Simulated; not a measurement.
A set of 12 reactions (substitution), with CCSD(T)/CBS values in kJ/mol:

| reaction | ΔE |
| --- | --- |
| `C[O][Nb](=[NH])([OH])[F]` + `[SiH3]N[AsH2]` → `C[AsH]N[SiH3]` + `[NH]=[Nb]([OH])([OH])[F]` | -69.8 |
| `C#C[SiH2]O` + `N[AsH][SiH3]` → `C#CN[AsH][SiH3]` + `O[SiH3]` | 100.4 |
| `O=CCC(=O)C(F)(F)F` + `C=CCS` → `C=CCSC(F)(F)F` + `O=CCC=O` | 12.2 |
| `COB(C)S` + `[NH]=[V]([NH2])([NH2])[NH2]` → `C[N]=[V]([NH2])([NH2])[NH2]` + `COBS` | 52.9 |
| `NCSCO` + `[AlH2][SH]` → `NC[S][AlH2]` + `OCS` | 35.8 |
| `C=CCC(C)C` + `OB(O)Cl` → `C=COB(O)Cl` + `CC(C)C` | 36.5 |
| `FC(Cl)Br` + H–F → `FC(F)Cl` + HBr | -11.8 |
| `CNC(C)=S` + `N[SiH2]C=O` → `CN[SiH2]C=O` + `CC(N)=S` | 14.1 |
| `C[CH](C)[In]([OH])[SH]` + `C[CH](C)[Ga]([OH])[SH]` → `CC(C)[O][Ga]([SH])[CH](C)C` + `[OH][InH][SH]` | 49.9 |
| `CC(C)S[SiH3]` + `C[O][SnH2][SH]` → `C[O][SnH2][S]C` + `CCS[SiH3]` | 22.4 |
| `CC(C)CB(Cl)Cl` + `OB(O)[TeH]` → `CC(C)[Te]B(O)O` + `CB(Cl)Cl` | -21.6 |
| `C=C=C(C)F` + `CC[NH][AlH2]` → `CC[N](C)[AlH2]` + `C=C=CF` | 57.9 |

Computed with an electronic-structure code on PBE0-D4/def2-TZVP structures; ΔE is electronic, products minus reactants. CCSD(T)/CBS is the MP2 limit (def2-TZVPP, def2-QZVPP) plus CCSD(T) − MP2 in def2-TZVPP, frozen cores. This one scheme is used for every species. Functionals use def2-TZVPP. B3LYP here is the variant with VWN-RPA as its local correlation; programs differ in this. Elements past krypton have def2 core potentials. For As, Br, Ga, In, Nb, Sn, Te, V outer-core shells are correlated without core-valence functions, which leaves a few kJ/mol of doubt a bond. Scalar relativity is left out up to krypton. One conformer a species, not always the lowest.

(1) Give the mean, mean absolute and largest difference (level minus CCSD(T)/CBS, kJ/mol) for: PBE-D4, PBE0-D4, B3LYP-D4, ωB97X-V, B2PLYP, PBE, r2SCAN, PBE0, CCSD/def2-TZVPP, CCSD(T)/def2-TZVPP, HF/def2-QZVPP, MP2/def2-QZVPP, MP2/CBS(def2), CCSD/CBS(def2). (Best estimate.)

The largest T1 diagnostic in the set is 0.032, for `[NH]=[V]([NH2])([NH2])[NH2]` (customary mark 0.02).

CCSD(T)/CBS is a level of theory with its own doubt, and the functionals carry their triple-zeta basis error, so these figures describe this set and don't rank the functionals.

Answers

(1) The calculation gave: 
```csv
level,mean,mean absolute,largest
PBE-D4,-4.8,6.3,-22.7
PBE0-D4,-3.6,5.4,-19.0
B3LYP-D4,-4.7,6.6,-17.9
ωB97X-V,-3.4,6.3,-18.1
B2PLYP,-3.4,5.6,-12.3
PBE,-4.8,7.0,-21.1
r2SCAN,-3.1,6.2,-15.4
PBE0,-3.6,6.2,-17.5
CCSD/def2-TZVPP,-0.8,4.2,-12.1
CCSD(T)/def2-TZVPP,-0.8,3.4,-9.2
HF/def2-QZVPP,-4.2,12.0,-34.7
MP2/def2-QZVPP,-0.6,5.1,-22.7
MP2/CBS(def2),-0.2,6.1,-22.0
CCSD/CBS(def2),0.1,1.4,-3.7
```

Wall-clock times of runs on species here (2 to 24 atoms): PBE-D4/def2-TZVPP single point (48 runs), 0.2 to 12 s each on 2 to 4 threads, plus one NVIDIA H100 GPU for 11 of the runs; CCSD(T)/def2-QZVPP single point (5 runs), 0.75 to 59 s each on 2 threads, plus one NVIDIA H100 GPU for 2 of the runs; MP2/def2-QZVPP single point (43 runs), 4 to 48 s each on 2 to 4 threads, plus one NVIDIA H100 GPU for 14 of the runs; PBE0-D4/def2-TZVP vibrational analysis (34 runs), 1.2 s to 6.6 min each on 2 to 4 threads, plus one NVIDIA H100 GPU for 5 of the runs. They ran on various AMD EPYC, Arm Neoverse and Intel Xeon processors (where recorded). Some hosts and some GPUs were shared with other jobs. The program was a development build.
